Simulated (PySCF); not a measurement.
Compound: NbCpOBr2, C5H5Br2NbO (singlet state).
Geometry (PBE0-D3(BJ)/def2-SVP, Å), atoms numbered from 1 in this order:
```
atom  x, y, z in Å
Nb1    0.234    0.001   -1.313
C2    -1.246   -0.105    0.764
C3    -0.515    1.102    0.791
C4     0.871    0.781    0.862
C5     0.990   -0.629    0.873
C6    -0.319   -1.175    0.791
H7    -2.326   -0.198    0.659
H8    -0.933    2.106    0.745
H9     1.696    1.492    0.881
H10    1.922   -1.192    0.899
H11   -0.567   -2.234    0.753
O12    1.827    0.003   -1.882
Br13  -0.824    1.950   -2.391
Br14  -0.828   -1.946   -2.390
```

Theory: TDDFT CAM-B3LYP/def2-SVPD, vertical, gas phase, core orbitals frozen in the response, def2 core potentials past Kr (PySCF 2.14.0, density-fitted response routines). Spin–orbit coupling is left out.

Ground-to-excited transition dipoles (e·a0, same axes as the geometry; the sign carries no meaning), for the states with f of 0.002 or more among the lowest 8:

```csv
state,E (hartree),μx,μy,μz
S1,0.1337,-0.040,0.033,-0.425
S2,0.1370,-0.013,-0.527,-0.041
S3,0.1550,0.002,0.568,0.006
S4,0.1667,0.084,0.012,0.220
S5,0.1785,0.021,-0.408,0.038
S7,0.1868,0.008,0.416,0.001
S8,0.1877,-0.052,0.024,-0.119
```

**Question.** What oscillator strength does each state have?

**Answer.** f = (2/3) ΔE |μ|² with ΔE in hartree (27.2114 eV).

| state | \|μ\|² (au) | \|μ\| (D) | f |
| --- | --- | --- | --- |
| S1 | 0.183 | 1.09 | 0.016 |
| S2 | 0.279 | 1.34 | 0.026 |
| S3 | 0.323 | 1.44 | 0.033 |
| S4 | 0.056 | 0.60 | 0.006 |
| S5 | 0.169 | 1.04 | 0.020 |
| S7 | 0.174 | 1.06 | 0.022 |
| S8 | 0.017 | 0.33 | 0.002 |

**Question.** Which bond between heavy atoms lies closest to the direction of the S3 transition dipole?

**Answer.** C4–C5, at 5° from it; next C2–C3 at 31°.

**Question.** What angle do the transition dipoles of S2 and S3 make?

**Answer.** |cos θ| = |μa·μb| / (|μa| |μb|) = 1.00, so θ ≈ 4° (taken between 0 and 90°, since the signs are arbitrary).

**Question.** What peak molar absorption coefficient would the strongest computed level give as a lone Gaussian band 0.4 eV wide at half height?

**Answer.** ε(max) = 2.175×10⁸ f / FWHM, with the width in cm⁻¹. S3: 2.175×10⁸ × 0.0333 / 3226 ≈ 2200 L mol⁻¹ cm⁻¹.

All these states lie below the vertical ionisation energy of 9.57 eV (ΔSCF).

On one thread of an Arm Neoverse V1 (shared host), this took 14 min of wall time (grids of density and orbitals included) and 1.8 GiB of memory at its peak.
